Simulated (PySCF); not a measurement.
Job file and geometry (Å, from GFN2-xTB) of an NMR shielding run on `C=C[B@-](C)([PH3+])Br`, C$_{3}$H$_{9}$BBrP, GIAO PBE0/pcSseg-1 NMR shielding, non-relativistic, gas phase in PySCF 2.14.0, density-fitted response routines; density fitting, a coarse starting grid and PySCF grid level 2 are the driver's defaults:

```
$ OMP_NUM_THREADS=1 python probes_run.py task.json out

{"job": {"kind": "nmr", "xc": "PBE0", "basis": "pcSseg-1"}, "charge": 0, "multiplicity": 1}
C      2.331686    -0.475321    -0.254380
C      1.299568     0.030005     0.406802
B     -0.137899     0.366393    -0.184259
C     -0.893156     1.666604     0.394314
P     -1.257908    -1.249573    -0.003659
Br    -0.253279     0.242155    -2.208079
H      3.282131    -0.676216     0.215356
H      2.279839    -0.694847    -1.310253
H      1.439432     0.241387     1.463957
H     -0.969669     1.640751     1.481800
H     -1.905054     1.777198    -0.000970
H     -0.355552     2.578953     0.138300
H     -0.708904    -2.329760    -0.659514
H     -2.474078    -1.190677    -0.651984
H     -1.681569    -1.919062     1.150657
```

Q: Write the output of this run.

A: 
```
coarse grid: 56712 points
cycle   1  E = -3059.1144198648  dE = -6.971e-01  |g| = 8.014e-01  |ddm| = 3.561e+00
cycle   2  E = -3059.1037865861  dE =  1.063e-02  |g| = 5.905e-01  |ddm| = 1.260e+00
cycle   3  E = -3059.1751304754  dE = -7.134e-02  |g| = 1.764e-01  |ddm| = 8.505e-01
cycle   4  E = -3059.1828029443  dE = -7.672e-03  |g| = 5.956e-02  |ddm| = 2.396e-01
cycle   5  E = -3059.1837070751  dE = -9.041e-04  |g| = 1.796e-02  |ddm| = 7.319e-02
cycle   6  E = -3059.1837810788  dE = -7.400e-05  |g| = 2.381e-03  |ddm| = 1.610e-02
cycle   7  E = -3059.1837824456  dE = -1.367e-06  |g| = 1.234e-03  |ddm| = 4.225e-03
final grid: 118184 points
cycle   8  E = -3059.1837696393  dE =  1.568e-07  |g| = 1.514e-03  |ddm| = 3.228e-03
cycle   9  E = -3059.1837692798  dE =  3.594e-07  |g| = 1.932e-03  |ddm| = 3.544e-03
cycle  10  E = -3059.1837701872  dE = -9.073e-07  |g| = 1.481e-04  |ddm| = 1.930e-03
cycle  11  E = -3059.1837701929  dE = -5.667e-09  |g| = 1.898e-05  |ddm| = 1.450e-04
cycle  12  E = -3059.1837701930  dE = -9.732e-11  |g| = 3.750e-06  |ddm| = 2.675e-05
converged SCF energy = -3059.1837701930

GIAO shielding tensors (ppm)
atom      isotropic    diamagn.    paramagn.     s11        s22        s33       span
  0 C       49.924     252.890    -202.966    -69.390     53.839    165.323    234.713
  1 C       37.960     256.601    -218.640    -85.791     34.494    165.177    250.968
  2 B      112.350     180.856     -68.506     90.346    119.097    127.606     37.260
  3 C      177.228     247.434     -70.206    163.375    179.494    188.815     25.440
  4 P      484.869     966.487    -481.618    431.302    467.007    556.297    124.995
  5 Br    2519.667    3126.231    -606.565   2344.085   2369.280   2845.635    501.550
  6 H       25.668      28.943      -3.275     23.004     24.675     29.326      6.322
  7 H       25.261      31.689      -6.428     21.153     22.989     31.642     10.489
  8 H       25.146      31.636      -6.490     22.691     24.460     28.287      5.596
  9 H       31.292      29.848       1.444     26.944     28.113     38.820     11.876
 10 H       31.299      29.841       1.459     26.771     30.141     36.985     10.215
 11 H       30.788      29.296       1.492     26.781     28.344     37.239     10.458
 12 H       28.025      30.033      -2.007     23.521     26.939     33.616     10.095
 13 H       27.682      29.802      -2.120     22.899     25.793     34.355     11.455
 14 H       27.209      28.742      -1.532     22.069     22.681     36.878     14.808
```

Relativistic effects, spin–orbit coupling among them, are left out; they matter for Br and for the light atoms bonded to it.

Size and cost of the density-fitted run: 178 basis functions, 52 s wall time on 1 thread of an Arm Neoverse N1, shared host; peak memory 0.85 GiB.
